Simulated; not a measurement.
Reactions of CH$_{3}$BBrF, SMILES `BC(F)Br`.

Program: an electronic-structure code. Geometries: PBE0-D4/def2-TZVP. ΔE: electronic, gas phase. CBS: MP2 limit from def2 TZ/QZ plus the TZ coupled-cluster correction, frozen cores. This one scheme is used for every species, atoms too. DFT in def2-TZVPP. No spin–orbit coupling; open shells (•) take unrestricted orbitals. Spin–orbit coupling would lower the free atoms: a little for B, C, F; clearly for Br. Bonds to As, Br are less sure, by a few kJ/mol each and by 10 to 20 or more in all where they break to atoms, as the def2 sets lack core-valence functions. Scalar relativity is left out up to krypton. One conformer a species, not always the lowest. Close contacts that the SMILES don't draw, and that count in the energies: Br···B 2.28 Å in `BC(F)Br`; Br···B 2.28 Å in `BC(C)Br`.

```
                                              reaction  ωB97X-V (eV)  B2PLYP (eV)  HF/CBS(def2) (eV)  CCSD(T)/CBS(def2) (eV)
                 `BC(F)Br` → B• + Br• + C• + F• + 3 H•         24.53        24.29              17.78                   24.48
                     `BC(F)Br` + CH₄ → `BC(C)Br` + H–F         -0.40        -0.40              -0.39                   -0.58
`BC(F)Br` + `[SiH3]C[AsH2]` → `B[AsH]C[SiH3]` + `FCBr`         -0.01         0.01              -0.16                   -0.02
       `BC(F)Br` + `CB[SiH2]S` → `BS[SiH2]BC` + `FCBr`         -0.72        -0.73              -0.85                   -0.72
                     `BC(F)Br` → `[BH2]`• + `F[CH]Br`•          4.76         4.65               3.33                    4.84
```

Largest T1 diagnostic: 0.014, for `BS[SiH2]BC`.

Wall times of runs on species here (2 to 13 atoms): PBE0-D4/def2-TZVPP single point (11 runs), 0.15 to 6.5 s each on 2 to 4 threads; wB97X-V/def2-TZVPP single point (11 runs), 0.4 to 17 s each on 2 to 4 threads; PBE0-D4/def2-TZVP vibrational analysis (8 runs), 1.2 s to 3.5 min each on 2 threads; CCSD(T)/def2-TZVPP single point (11 runs), 0.25 s to 6 min each on 2 to 4 threads. They ran on various AMD EPYC and Arm Neoverse processors (where recorded). Some hosts were shared with other jobs. The program was a development build.
